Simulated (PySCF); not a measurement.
**How the method moves the HOMO and LUMO of `C=C=CC(C)(F)F`**

Species: C5H6F2.
Cartesian coordinates in Å at the PBE0-D3(BJ)/def2-SVP level; atoms count from 1:
```
atom  x, y, z in Å
C1     2.6959    0.1985    0.3245
C2     1.5028    0.4107   -0.1606
C3     0.3053    0.6275   -0.6411
C4    -0.7624   -0.4307   -0.7366
C5    -1.9683   -0.1706    0.1309
F6    -0.2436   -1.6434   -0.4232
F7    -1.1728   -0.5034   -2.0362
H8     3.5170   -0.1276   -0.3225
H9     2.9073    0.3334    1.3904
H10    0.0234    1.6227   -1.0045
H11   -2.7034   -0.9709   -0.0348
H12   -1.6743   -0.1561    1.1885
H13   -2.4226    0.7943   -0.1307
```

Basis pcSseg-1 throughout (PySCF), one geometry. One conformer (not necessarily the lowest) at the PBE0-D3(BJ)/def2-SVP geometry, without solvent, vibrations or thermal averaging.

Q: How do the orbital energies, the gap and the dipole change with the method?

A: 
```tsv
method	kind	HOMO (eV)	LUMO (eV)	gap (eV)	μ (D)	SCF cycles
BLYP	GGA	-6.62	-0.98	5.64	2.05	14
OPBE	GGA	-6.73	-1.02	5.71	2.02	15
PBE	GGA	-6.77	-1.11	5.66	2.04	14
KT3	GGA	-6.79	-1.09	5.70	2.04	15
BP86	GGA	-6.88	-1.21	5.67	2.07	14
LDA	LDA	-6.95	-1.34	5.61	2.16	14
B97-2	global hybrid	-7.74	-0.19	7.54	2.22	14
mPW1PW91	global hybrid	-8.02	-0.15	7.87	2.25	14
```

The HOMO spans 1.40 eV, from BLYP down to mPW1PW91, and the gap runs from 5.61 eV (LDA) to 7.87 eV (mPW1PW91). Over the methods BLYP (0 %), OPBE (0 %), PBE (0 %), KT3 (0 %), BP86 (0 %), LDA (0 %), B97-2 (21 %), mPW1PW91 (25 %), a straight line through the gap against the share of exact exchange rises by 0.89 eV for each 10 % (correlation coefficient 0.999). The dipole ranges from 2.02 D (OPBE) to 2.25 D (mPW1PW91). This basis has no diffuse functions.

Cost: 8 timed runs behind this (inputs of 13 atoms) needed 12 to 18 s of wall time each (median 16 s), on one thread of Arm Neoverse V2. Of these: B97-2/pcSseg-1 NMR shielding, 12 s; mPW1PW91/pcSseg-1 NMR shielding, 12 s; BP86/pcSseg-1 NMR shielding, 16 s; BLYP/pcSseg-1 NMR shielding, 16 s; KT3/pcSseg-1 NMR shielding, 17 s; OPBE/pcSseg-1 NMR shielding, 18 s. The times give a sense of scale, and aren't a controlled comparison. The hosts were shared, so the times are rough.
